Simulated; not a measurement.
Values are calculated unless marked as measured or tabulated.
Question: Species: At I. Configuration: [Xe] 4f13 5d10 6s2 6p6 (not the ground configuration). Level of theory: Dirac Kohn-Sham, PBE, spin-unpolarised, spherical densities, point nucleus; open shells are shared between the two j in proportion to 2j + 1 (a radial shooting solver on a logarithmic mesh with Libxc functionals). Some entries of the table are withheld. Estimate them.

orbital,occ.,eigenvalue (hartree),<r^2> (bohr^2)
1s1/2,2,-3519.878,0.0003248
2s1/2,2,-638.2277,0.004851
2p1/2,2,-613.6462,0.003395
2p3/2,4,-518.0833,0.004572
3s1/2,2,(1),0.03139
3p1/2,2,-145.3523,0.02844
3p3/2,4,-123.8076,0.03470
3d3/2,4,-105.7990,0.02633
3d5/2,6,-101.2722,0.02801
4s1/2,2,-37.44868,0.1482
4p1/2,2,-32.58272,0.1494
4p3/2,4,-27.15921,0.1789
4d3/2,4,-19.29127,0.1826
4d5/2,6,-18.27537,0.1924
4f5/2,5.57143,(2),0.1981
4f7/2,7.42857,(3),0.2035
5s1/2,2,-7.22517,0.6801
5p1/2,2,-5.46193,0.7599
5p3/2,4,-4.31772,0.9194
5d3/2,4,-1.78358,1.299
5d5/2,6,-1.62685,1.385
6s1/2,2,-0.78402,4.016
6p1/2,2,-0.37496,5.817
6p3/2,4,-0.24968,7.818

Answer: 
(1) 3s1/2 eigenvalue (hartree): -156.4520
(2) 4f5/2 eigenvalue (hartree): -8.03831
(3) 4f7/2 eigenvalue (hartree): -7.79332

Run time: the calculation behind this needed 0.17 s of wall time on one thread (processor not recorded).
